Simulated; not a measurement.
Reactions of `C[CH](C)[Mg][NH2]`.

Program: an electronic-structure code. Geometries: PBE0-D4/def2-TZVP. ΔE: electronic, gas phase. CBS: MP2 limit from def2 TZ/QZ plus the TZ coupled-cluster correction, frozen cores. This one scheme is used for every species. DFT in def2-TZVPP. B3LYP here is the variant with VWN-RPA as its local correlation; programs differ in this. def2 core potentials past Kr. For Ge, In, Mg outer-core shells are correlated without core-valence functions, which leaves a few kJ/mol of doubt a bond. Scalar relativity is left out up to krypton. One conformer a species, not always the lowest.

```json
{"reaction": "`C[CH](C)[Mg][NH2]` + CH₃OH → `C[O][Mg][NH2]` + propane", "B3LYP-D4 (kJ/mol)": "-166", "MP2/CBS(def2) (kJ/mol)": "-166"}
{"reaction": "`C[CH](C)[Mg][NH2]` + `CCCC(=O)O` → `CCCC(=O)OC` + `C[CH2][Mg][NH2]`", "B3LYP-D4 (kJ/mol)": "24", "MP2/CBS(def2) (kJ/mol)": "36"}
{"reaction": "`C[CH](C)[Mg][NH2]` + `CBN([SiH3])[SiH3]` → `[NH2][Mg][N]([SiH3])[SiH3]` + `CBC(C)C`", "B3LYP-D4 (kJ/mol)": "-14", "MP2/CBS(def2) (kJ/mol)": "-23"}
{"reaction": "`C[CH](C)[Mg][NH2]` + `N[Si](Cl)(Cl)Cl` → `CN[Si](Cl)(Cl)Cl` + `C[CH2][Mg][NH2]`", "B3LYP-D4 (kJ/mol)": "19", "MP2/CBS(def2) (kJ/mol)": "27"}
{"reaction": "`C[CH](C)[Mg][NH2]` + `[NH2][Ge][SH]` → `C[S][Ge][NH2]` + `C[CH2][Mg][NH2]`", "B3LYP-D4 (kJ/mol)": "2", "MP2/CBS(def2) (kJ/mol)": "2"}
{"reaction": "`C[CH](C)[Mg][NH2]` + CH₄ → `[CH3][Mg][NH2]` + propane", "B3LYP-D4 (kJ/mol)": "-26", "MP2/CBS(def2) (kJ/mol)": "-26"}
{"reaction": "`C[CH](C)[Mg][NH2]` + CH₃NH₂ → `CNC(C)C` + `[NH2][MgH]`", "B3LYP-D4 (kJ/mol)": "4", "MP2/CBS(def2) (kJ/mol)": "15"}
{"reaction": "`C[CH](C)[Mg][NH2]` + `[NH2][In]([NH2])[Cl]` → `[NH2][Mg][Cl]` + `C[CH](C)[In]([NH2])[NH2]`", "B3LYP-D4 (kJ/mol)": "-89", "MP2/CBS(def2) (kJ/mol)": "-99"}
{"reaction": "`C[CH](C)[Mg][NH2]` + `[OH][GeH]([OH])[F]` → `C[CH](C)[Mg][OH]` + `[NH2][GeH]([OH])[F]`", "B3LYP-D4 (kJ/mol)": "-44", "MP2/CBS(def2) (kJ/mol)": "-48"}
{"reaction": "`C[CH](C)[Mg][NH2]` + `CC(C)[Si]N` → `C[CH](C)[Mg][CH](C)C` + `N[Si]N`", "B3LYP-D4 (kJ/mol)": "-7", "MP2/CBS(def2) (kJ/mol)": "-6"}
```

Q: Give the CCSD(T)/CBS values in the same order. (Best estimate.)

A: Computed: -162, 30, -21, 25, 4, -27, 11, -94, -45, -7 kJ/mol.

Largest T1 diagnostic: 0.014, for `[NH2][Ge][SH]`.

Wall-clock times of runs on species here (5 to 21 atoms): PBE0-D4/def2-TZVPP single point (28 runs), 0.25 to 23 s each on 2 to 8 threads, plus one NVIDIA H100 GPU for 5 of the runs; B3LYP-D4/def2-TZVPP single point (28 runs), 0.4 to 26 s each on 2 to 8 threads, plus one NVIDIA H100 GPU for 5 of the runs; CCSD(T)/def2-TZVPP single point (28 runs), 0.55 s to 9.6 min each on 2 to 8 threads, plus one NVIDIA H100 GPU for 8 of the runs; PBE0-D4/def2-TZVP vibrational analysis (23 runs), 1.7 s to 4.8 min each on 2 to 8 threads, plus one NVIDIA H100 GPU for 3 of the runs. They ran on various AMD EPYC and Arm Neoverse processors (where recorded). Some hosts and some GPUs were shared, and the program was a development build.
